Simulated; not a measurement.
Consider the cleavage of the Al–Si bond: `[OH][AlH][SiH2][SeH]` + `FBS` → `[OH][AlH][S]BF` + `[SiH3][SeH]`.

Calculated with an electronic-structure code (gas phase, PBE0-D4/def2-TZVP geometries, no zero-point term in ΔE). CCSD(T)/CBS is the MP2 limit (def2-TZVPP, def2-QZVPP) plus CCSD(T) − MP2 in def2-TZVPP, frozen cores. This one scheme is used for every species. DFT in def2-TZVPP. For Se outer-core shells are correlated without core-valence functions, which leaves a few kJ/mol of doubt a bond. Scalar relativity is left out up to krypton. One conformer a species, not always the lowest. Close contacts that the SMILES don't draw, and that count in the energies: F···Al 2.04 Å in `[OH][AlH][S]BF`.

```
             level  ΔE (kJ/mol)
           ωB97M-V       -123.1
            r2SCAN       -118.1
           r2SCANh       -118.8
RPA@PBE/def2-TZVPP       -115.3
  CCSD(T)/def2-SVP       -121.1
    MP2/def2-TZVPP       -128.7
SCS-MP2/def2-TZVPP       -124.9
    MP2/def2-QZVPP       -131.1
```

(1) What does CCSD(T)/CBS give? (An estimate is asked.)

Largest T1 diagnostic among the species: 0.014.

Answers

(1) The program gave: -120.8 kJ/mol. The listed levels differ from it by -2.3, 2.7, 2.0, 5.5, -0.3, -7.9, -4.1, -10.3 kJ/mol.

Leaving LDA and LC-ωPBE aside and taking each functional with its dispersion term where it has one, the values, not all of them listed here, spread over 24.0 kJ/mol, from ωB97M-V to revPBE-D4. LDA lies −6.6 kJ/mol from PBE without D4. From BLYP to BHLYP (50 % exact exchange), in def2-TZVPP and without D4, ΔE moves by −13.5 kJ/mol.

CCSD(T)/CBS has its own doubt, a few kJ/mol and more with outer-core shells, so smaller differences from it don't rank the levels.

Wall times of runs on species here (5 to 9 atoms): revPBE-D4/def2-TZVPP single point (4 runs), 0.55 to 3.2 s each on 2 to 4 threads; LC-wPBE/def2-TZVPP single point (2 runs), 3.2 to 3.9 s each on 2 to 4 threads; MP2/def2-QZVPP single point (3 runs), 7.5 to 28 s each on 2 to 4 threads; CCSD(T)/def2-QZVPP single point, 3.1 min on 2 threads. They ran on Arm Neoverse V1 or Arm Neoverse V2 (where recorded). Some hosts were shared, so the times are rough. The program was a development build.
